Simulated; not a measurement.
## Redistribution: CHBr3 + CHCl2I → CHBr2I + CHBrCl2

Species: CHBr3 (bromoform) `BrC(Br)Br`, singlet; CHCl2I (dichloroiodomethane) `ClC(Cl)I`, singlet; CHBr2I (dibromoiodomethane) `BrC(Br)I`, singlet; CHBrCl2 (bromodichloromethane) `ClC(Cl)Br`, singlet. The partners trade Br for I; both sit on C, so the bond types are kept.

Shapes, held fixed at every level: PBE0-D4/def2-TZVP. Programs: an electronic-structure code. The zero-point and thermal change to 298 K, harmonic and unscaled (PBE0-D4/def2-TZVP), is 0.0 kJ/mol.

(1) Estimate ΔH(298 K) of this reaction.

Results:

(1) The highest level, CCSD(T)/def2-TZVPP, gives ΔH(298 K) = -2.0 kJ/mol; the levels span -2.9 to -0.8. That is about zero within the method's error. The column of differences is taken from that level and isn't an error. No measured value is set beside it here. For atoms past krypton def2 sets carry core potentials with scalar relativity. Relativity is left out for Br. Outer-core shells of Br, I are correlated in most correlated rows, in sets that cover them unevenly. Core time is wall time times threads, on shared x86 and Arm servers, and rough.

```csv
level,kind,ΔH(298 K) (kJ/mol),less CCSD(T)/def2-TZVPP,core time (sum over the molecules)
HF/def2-SVP,Hartree–Fock,-2.6,-0.6,–
PBE-D4/def2-TZVPP,GGA,-0.8,+1.2,28 s
r2SCAN-D4/def2-TZVPP,meta-GGA,-0.9,+1.1,61 s
r2SCAN0-D4/def2-TZVPP,global hybrid,-1.3,+0.7,70 s
wB97X-V/def2-TZVPP,range-separated hybrid,-1.7,+0.3,95 s
CCSD(T)/def2-SVP,coupled cluster or CI,-2.9,-0.9,69 s
CCSD(T)/def2-TZVPP,coupled cluster or CI,-2.0,0.0,14 min
```

Timing: 28 timed runs behind this (inputs of 5 atoms) took 1.5 s to 2.4 min of wall time each (median 5.2 s), on 2 to 4 threads of Arm Neoverse V1 or Arm Neoverse V2 (where recorded). Of these: PBE-D4/def2-TZVPP single point (4 runs), 1.6 to 2.5 s each; PBE0-D4/def2-TZVP vibrational analysis (4 runs), 32 s to 1.9 min each. The times give a sense of scale, and aren't a controlled comparison. Some hosts were shared with other jobs. The program was a development build.
